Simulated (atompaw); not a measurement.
## cerium PAW (atompaw): all-electron and pseudo phase curves

cerium, PAW, made with atompaw 4.2.0.5 (PBEsol, scalar-relativistic). Core [Kr] 4d10, reference 4f1 5s2 5p6 5d1 6s1.5 6p0 (charge +0.5). Waves: 5s (bound); 6s (bound); 5p (bound); 6p (bound, empty); 5d (bound); 5d channel at 2.7 Ry; 4f (bound); 4f channel at 0.75 Ry. Local part: troulliermartins scheme with l = 4 at 0.5 Ry, radius 2.80 bohr. Core correction: smooth core density matched at 2.70 bohr. Augmentation charge: sinc compensation charge, radius 2.30 bohr; PAW radius 2.90 bohr; waves and projectors: bloechl.

The phase is arctan(r·u′/u) with u = r·R(r), unwrapped; energies in Ry, scanned from -5 to 5 Ry. A pole is an energy at which the radial function vanishes at the test radius. The pseudo phase is shifted by a multiple of π to meet the all-electron one at the reference energy, and phase errors are pseudo minus all-electron; the curves can meet again beyond the range given. Levels narrower than the energy grid can be missing from the lists of poles.

**Question.** For each channel, where are the poles, and over which energies does the pseudopotential scatter like the atom?

**Answer.**

| channel | radius (bohr) | reference energy (Ry) | poles, all-electron | poles, pseudo | unbroken range about the reference energy with phases within 0.05 rad | phase error 1 Ry above the reference energy (rad) |
| --- | --- | --- | --- | --- | --- | --- |
| s | 2.91 | -0.45 | -3.08, 2.97 | -3.08, 2.44 | below 2.5 | -0.019 |
| p | 2.91 | -0.24 | -1.65, 4.26 | -1.65, 3.88 | below 4.7 | -0.005 |
| d | 2.91 | -0.42 | 0.50 | 0.50 | the whole range | -0.000 |
| f | 2.91 | -0.61 | -0.55, 3.23 | -0.55, 3.54 | below 3.9 | +0.001 |

Phases in the s channel:

```csv
E (Ry),all-electron,pseudo
-5.00,1.383,1.382
-4.76,1.374,1.373
-4.52,1.363,1.362
-4.28,1.349,1.348
-4.04,1.328,1.327
-3.80,1.293,1.293
-3.56,1.209,1.208
-3.32,0.401,0.398
-3.08,-1.573,-1.573
-2.84,-1.696,-1.697
-2.60,-1.744,-1.744
-2.36,-1.775,-1.776
-2.12,-1.803,-1.804
-1.88,-1.831,-1.831
-1.64,-1.862,-1.862
-1.40,-1.899,-1.899
-1.16,-1.946,-1.946
-0.92,-2.009,-2.010
-0.68,-2.101,-2.101
-0.44,-2.244,-2.244
-0.20,-2.489,-2.489
0.04,-2.916,-2.922
0.28,-3.494,-3.509
0.52,-3.949,-3.968
0.76,-4.212,-4.231
1.00,-4.365,-4.384
1.24,-4.461,-4.482
1.48,-4.527,-4.550
1.72,-4.576,-4.601
1.96,-4.613,-4.643
2.20,-4.643,-4.679
2.44,-4.668,-4.713
2.68,-4.689,-4.749
2.92,-4.709,-4.790
3.16,-4.726,-4.849
3.40,-4.743,-4.957
3.64,-4.759,-5.298
3.88,-4.775,-6.932
4.12,-4.792,-7.546
4.36,-4.809,-7.689
4.60,-4.828,-7.754
4.84,-4.849,-7.793
```

The atompaw run behind this took 20 s (wall time) on one thread (processor not recorded).
